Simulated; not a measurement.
Molecule: H₄S₂ (charge +1, doublet). It need not be the lowest isomer of its formula. 
Structure (B3LYP-D3(BJ)/def2-TZVP minimum search):
```xyz
6

S     -0.0036    -0.1427    -1.4247
H      0.9804     0.7780    -1.5092
H     -0.9766     0.7900    -1.5056
S      0.0050     0.1427     1.4247
H      0.9657    -0.8026     1.5058
H     -0.9910    -0.7651     1.5090
```
Charge +1, spin multiplicity 2.

Quantity: vertical ionisation energy (to the singlet state of charge +2; each state is the SCF solution reached for its spin; for the singlet the Hartree-Fock reference is unstable and T1 is 0.018), in eV. Valence correlation only, unless marked. Open shells are spin-unrestricted. No spin-orbit coupling. No relativistic terms. Basis-set limits of correlation are two-point, X^-3; Hartree-Fock from the larger set. [CCSD(T)-MP2]/basis is that difference in the basis named. The program attaches cautions to a run behind RI-MP2/CBS(aug-cc-pV(T+d)Z,aug-cc-pV(Q+d)Z)+[CCSD(T)-MP2]/aug-cc-pV(T+d)Z: other roots.

| level | program | vertical ionisation energy (eV) |
|---|---|---|
| HF/def2-SVPD | unnamed code | 15.54 |

The program attaches cautions to a run behind HF/def2-SVPD: other roots.

Task: Estimate the value at RI-MP2/CBS(aug-cc-pV(T+d)Z,aug-cc-pV(Q+d)Z)+[CCSD(T)-MP2]/aug-cc-pV(T+d)Z as computed with an electronic-structure code.

Result: 15.22 eV, so HF/def2-SVPD differs from it by 0.32 eV.
